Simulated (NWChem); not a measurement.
Species: CH$_{5}$AlAsF; SMILES [CH3][Al]([F])[AsH2]

```xyz
9

Al    -0.0350     1.0176    -0.0011
As    -0.0006    -1.4084    -0.0464
H     -1.0466    -1.4580     1.0621
H      1.1636    -1.4273     0.9412
F     -1.5576     1.7127    -0.0250
C      1.4960     2.2153    -0.0267
H      1.3928     2.9618    -0.8317
H      2.4534     1.6892    -0.1633
H      1.5532     2.7763     0.9218
```
Atoms are numbered in this order, from 1.

Results from NWChem. All runs use the structure optimised with PBE0/def2-SVP. Total energies compare along this basis series because the functional is fixed.

| level | basis functions | energy (Ha) | highest occupied level (eV) | orbital gap (eV) | dipole (D) |
|---|---|---|---|---|---|
| PBE0/pcseg-1 | 98 | -2618.5294 | -7.33 | 6.42 | 2.01 |
| PBE0/aug-pcseg-1 | 154 | -2618.5415 | -7.31 | 6.34 | 1.89 |
| PBE0/pcseg-2 | 207 | -2618.9404 | -7.28 | 6.38 | 1.90 |
| PBE0/STO-3G | 42 | -2588.7611 | -3.76 | 8.16 | 1.55 |
| PBE0/def2-SVP | 103 | -2618.3643 | -7.19 | 6.45 | 1.85 |
